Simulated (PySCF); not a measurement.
Job file and geometry (Å, from GFN2-xTB) of an NMR shielding run on SMILES C=C[Se]C, C₃H₆Se, PySCF, GIAO PBE0/pcSseg-1 NMR shielding, non-relativistic, gas phase; density fitting, a coarse starting grid and PySCF grid level 2 are the driver's defaults:

```
{"job": {"kind": "nmr", "xc": "PBE0", "basis": "pcSseg-1"}, "charge": 0, "multiplicity": 1}
C      2.080269    -0.745437     0.159233
C      0.841849    -0.287502     0.233096
Se    -0.282757     0.015071    -1.268061
C     -1.841474     0.650564    -0.271454
H      2.542858    -0.982963    -0.784090
H      2.674924    -0.895797     1.044627
H      0.367890    -0.044898     1.174245
H     -2.185071    -0.134385     0.398394
H     -1.572356     1.544496     0.286379
H     -2.617249     0.885506    -0.994896
```

Q: Write the output of this run.

A: 
```
coarse grid: 37704 points
cycle   1  E = -2518.7119822567  dE = -7.554e-01  |g| = 7.196e-01  |ddm| = 2.929e+00
cycle   2  E = -2518.7057804222  dE =  6.202e-03  |g| = 5.305e-01  |ddm| = 5.607e-01
cycle   3  E = -2518.7394237745  dE = -3.364e-02  |g| = 1.593e-01  |ddm| = 4.818e-01
cycle   4  E = -2518.7453619207  dE = -5.938e-03  |g| = 4.246e-02  |ddm| = 1.964e-01
cycle   5  E = -2518.7458031419  dE = -4.412e-04  |g| = 1.296e-02  |ddm| = 3.981e-02
cycle   6  E = -2518.7458492333  dE = -4.609e-05  |g| = 1.220e-03  |ddm| = 1.402e-02
cycle   7  E = -2518.7458496859  dE = -4.526e-07  |g| = 4.839e-04  |ddm| = 1.872e-03
final grid: 78936 points
cycle   8  E = -2518.7458553032  dE =  3.098e-08  |g| = 6.749e-04  |ddm| = 1.727e-03
cycle   9  E = -2518.7458551696  dE =  1.336e-07  |g| = 9.697e-04  |ddm| = 1.371e-03
cycle  10  E = -2518.7458554295  dE = -2.598e-07  |g| = 4.264e-05  |ddm| = 8.191e-04
cycle  11  E = -2518.7458554298  dE = -3.865e-10  |g| = 1.404e-05  |ddm| = 3.937e-05
converged SCF energy = -2518.7458554298

GIAO shielding tensors (ppm)
atom      isotropic    diamagn.    paramagn.     s11        s22        s33       span
  0 C       67.139     252.469    -185.331    -48.146     85.382    164.181    212.326
  1 C       37.057     256.658    -219.601    -67.344     48.468    130.047    197.391
  2 Se    1557.775    2997.846   -1440.071   1107.315   1482.169   2083.840    976.525
  3 C      170.936     248.069     -77.133    148.709    174.688    189.413     40.704
  4 H       26.252      30.440      -4.188     22.777     24.399     31.581      8.804
  5 H       25.938      29.300      -3.362     21.903     24.991     30.920      9.018
  6 H       25.338      32.575      -7.237     22.654     22.980     30.380      7.726
  7 H       29.335      29.646      -0.311     23.380     27.146     37.480     14.100
  8 H       29.348      29.657      -0.309     23.406     27.157     37.481     14.075
  9 H       30.043      28.468       1.575     24.546     26.834     38.749     14.203
```

Relativistic effects, spin–orbit coupling among them, are left out; they matter for Se and for the light atoms bonded to it.

Size and cost of the density-fitted run: 122 basis functions, 14 s wall time on 1 thread of an Arm Neoverse N1, shared host.
